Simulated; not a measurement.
`C[S][In]([Cl])[Cl]` → `[CH2]` (triplet) + `[SH][In]([Cl])[Cl]`  (formal loss of a carbene)

Isolated molecules relaxed with PBE0-D4/def2-TZVP; ΔE leaves out vibrations. CCSD(T)/CBS is the MP2 limit (def2-TZVPP, def2-QZVPP) plus CCSD(T) − MP2 in def2-TZVPP, frozen cores. This one scheme is used for every species. Functionals use def2-TZVPP. B3LYP here is the variant with VWN-RPA as its local correlation; programs differ in this. Triplets are unrestricted, without spin–orbit coupling. Elements past krypton have def2 core potentials. For In outer-core shells are correlated without core-valence functions, which leaves a few kJ/mol of doubt a bond. Each species was taken in one conformer, which may not be the lowest.

**Question.** Is it downhill or uphill in electronic energy at CCSD(T)/CBS, and by how much? (Best estimate.)

**Answer.** Computed: Uphill: ΔE = +100.6 kcal/mol.

**Question.** What do these levels give: B97M-V, PBE-QIDH, PBE, revPBE, BLYP, B3LYP, r2SCAN0, HF/def2-SVP, CCSD/def2-SVP, HF/def2-TZVPP, HF/CBS(def2), CCSD/CBS(def2)? (Best estimate.)

**Answer.** Computed: B97M-V 99.9, PBE-QIDH 99.0, PBE 100.9, revPBE 95.1, BLYP 96.0, B3LYP 96.3, r2SCAN0 93.3, HF/def2-SVP 63.9, CCSD/def2-SVP 91.2, HF/def2-TZVPP 63.9, HF/CBS(def2) 64.0, CCSD/CBS(def2) 97.5 kcal/mol.

Largest T1 diagnostic among the species: 0.013.

Leaving LDA and LC-ωPBE aside and taking each functional with its dispersion term where it has one, the values, not all of them listed here, spread over 8.8 kcal/mol, from r2SCAN0-D4 to PBE-D4. LDA lies +16.3 kcal/mol from PBE without D4. In def2-TZVPP, CCSD(T) changes the Hartree–Fock value by +33.1 kcal/mol (the triples alone add +3.0 kcal/mol) and MP2 changes it by +36.7 kcal/mol. At CCSD(T), def2-SVP lies −7.2 kcal/mol from the extrapolated value and def2-TZVPP −3.5 kcal/mol.

Wall times of runs on species here (3 to 8 atoms): LC-wPBE/def2-TZVPP single point (2 runs), 0.55 to 3.1 s each; PBE0-D4/def2-TZVPP single point (3 runs), 0.5 to 4.4 s each; MP2/def2-QZVPP single point (2 runs), 15 to 20 s each; PBE0-D4/def2-TZVP vibrational analysis (3 runs), 1.9 s to 2.8 min each. They ran on 2 to 4 threads of AMD EPYC 7R13 or Arm Neoverse V2 (where recorded). Some hosts were shared, so the times are rough. The program was a development build.
